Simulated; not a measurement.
Values are calculated unless marked as measured or tabulated.
Dispersion coefficients C6 (hartree bohr^6) between ground-configuration atoms and ions, from the Casimir-Polder integral (3/pi) of alpha_A(iw) alpha_B(iw). Level of theory: scalar-relativistic Kohn-Sham, LB94 model potential, spin-polarised, spherical densities, finite nucleus; open shells are filled with parallel spins first (spin-orbit coupling, left out, can overturn this in heavy ions); Fermi nuclear charge, rms radius of each element as measured or else 0.836 A^(1/3) + 0.57 fm (a radial shooting solver on a logarithmic mesh with Libxc functionals). Response by self-consistent Sternheimer equations with the Hartree and adiabatic LDA kernel, the relativistic mass of each level held fixed and spin-orbit coupling left out. For heavy and open-shell atoms this level of theory can miss by tens of per cent.

| C6 | As | K3+ | Au+ | Nd | Yb2+ | Bk | Kr2+ | P |
|---|---|---|---|---|---|---|---|---|
| As | 256.7 |  |  |  |  |  |  |  |
| K3+ | 40.25 | 8.318 |  |  |  |  |  |  |
| Au+ | 143.6 | 27.59 | 93.25 |  |  |  |  |  |
| Nd | 695.7 | 92.51 | 346.9 | 2257 |  |  |  |  |
| Yb2+ | 81.40 | 16.75 | 55.78 | 192.1 | 34.12 |  |  |  |
| Bk | 541.4 | 78.15 | 285.8 | 1632 | 160.8 | 1217 |  |  |
| Kr2+ | 88.87 | 17.17 | 57.86 | 210.5 | 34.47 | 174.7 | 36.07 |  |
| P | 229.6 | 35.60 | 127.3 | 621.8 | 71.80 | 483.6 | 78.92 | 205.6 |

Static polarisabilities (bohr^3): As ([Ar] 3d10 4s2 4p3) 31.05, K3+ ([Ne] 3s2 3p4) 3.040, Au+ ([Xe] 4f14 5d10) 12.61, Nd ([Xe] 4f4 6s2) 149.9, Yb2+ ([Xe] 4f14) 6.750, Bk ([Rn] 5f9 7s2) 91.98, Kr2+ ([Ar] 3d10 4s2 4p4) 7.340, P ([Ne] 3s2 3p3) 27.58. The combination rule 2 Ca Cb / ((alpha_b/alpha_a) Ca + (alpha_a/alpha_b) Cb) gives 159.9 for Bk-Kr2+, against 174.7 from the integral.

Cost: 8 timed runs behind this needed 0.48 to 4.2 s of wall time each (median 1.7 s), on one thread (processor not recorded).
